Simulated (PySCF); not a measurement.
C₆H₁₁O, doublet, at a GFN2-xTB geometry.

Input for PySCF:
```python
from pyscf import gto, scf, dft

mol = gto.M(
    atom='''
C     2.785834    0.557502    0.519731
C     2.274402   -0.257549   -0.594343
C     0.849971   -0.766945   -0.344038
C    -0.139220    0.391403   -0.255062
C    -1.521295   -0.047816    0.173597
C    -2.591054    1.000866   -0.020060
O    -1.755561   -1.137576    0.629788
H     2.590184    0.261789    1.532450
H     3.451281    1.379687    0.345886
H     2.917814   -1.140642   -0.740759
H     2.310175    0.312142   -1.527334
H     0.819058   -1.328535    0.590622
H     0.548707   -1.442279   -1.146691
H     0.225128    1.110096    0.486869
H    -0.208122    0.919841   -1.208357
H    -2.236175    1.978037    0.296358
H    -3.486655    0.730369    0.532708
H    -2.838739    1.055331   -1.079012
''',
    basis='aug-pcseg-1',
    charge=0,
    spin=1,
    verbose=4,
)

mf = dft.UKS(mol)
mf.xc = 'b3lyp'
mf = mf.density_fit(auxbasis='def2-universal-jkfit')
mf.kernel()
```

### Question
What does this run give for the Mulliken (on the basis functions themselves) charges in atom order, number of basis functions, nuclear repulsion energy, dipole moment, HOMO energy, total energy?

### Answer

The Mulliken (on the basis functions themselves) charges in atom order is C1 -0.04, C2 -0.24, C3 -0.53, C4 -0.27, C5 0.77, C6 -0.67, O7 -1.14, H8 0.07, H9 -0.05, H10 0.23, H11 0.21, H12 0.17, H13 0.08, H14 0.39, H15 0.24, H16 0.21, H17 0.33, H18 0.26 and the number of basis functions is 260. The nuclear repulsion energy comes out as 295.9352 Eh and the dipole moment comes out as 2.73 D. The HOMO energy is -5.75 eV and the total energy is -310.3863 Eh.

These values belong to the state on which the SCF converged, which isn't shown to be the lowest. The Mulliken charges are distorted by the diffuse functions of aug-pcseg-1 and shouldn't be read as the real charges of the atoms.

### Question
Roughly what does it cost on one core?

### Answer
about 70 core-seconds (a rough figure).
